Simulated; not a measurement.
One start relaxed at several levels (unnamed code in def2-TZVP; the program runs unrestricted): CuN, multiplicity 3.

```xyz
2

Cu    -0.0033    -0.0068    -1.0322
N      0.0033     0.0068     1.0322
```
Charge 0, spin multiplicity 3.

Bonds are judged by distance (1.2 times the sum of covalent radii, 1.32 for bridging hydrogen, 1.5 where pieces are held stiffly; atoms across a flat four-ring of two O, N, S or halogen bridges, and doubly bridged s-block atoms, are not joined).

The multiplicity alone is fixed; the levels may sit in different spatial states.

```json
[
 {"level": "PBE", "first stationary point": "minimum", "lowering from it (kcal/mol)": "0.0", "final structure": "same bonds", "point group": "C∞v", "Cu–N bonds (Å)": "1.769", "lowest mode (cm⁻¹)": "615", "rough cost (core-s, shared machine)": "30"},
 {"level": "r2SCAN", "first stationary point": "minimum", "lowering from it (kcal/mol)": "0.0", "final structure": "same bonds", "point group": "C∞v", "Cu–N bonds (Å)": "1.769", "lowest mode (cm⁻¹)": "612", "rough cost (core-s, shared machine)": "50"},
 {"level": "B3LYP (VWN5)", "first stationary point": "minimum", "lowering from it (kcal/mol)": "0.0", "final structure": "same bonds", "point group": "C∞v", "Cu–N bonds (Å)": "1.814", "lowest mode (cm⁻¹)": "554", "rough cost (core-s, shared machine)": "40"},
 {"level": "PBE0", "first stationary point": "minimum", "lowering from it (kcal/mol)": "0.0", "final structure": "same bonds", "point group": "C∞v", "Cu–N bonds (Å)": "1.810", "lowest mode (cm⁻¹)": "560", "rough cost (core-s, shared machine)": "40"}
]
```

No other multiplicity that converged ends lower.
PBE: At the end point <S²> = 2.03.
r2SCAN, PBE0: At the end point <S²> = 2.07.
B3LYP (VWN5): At the end point <S²> = 2.06.
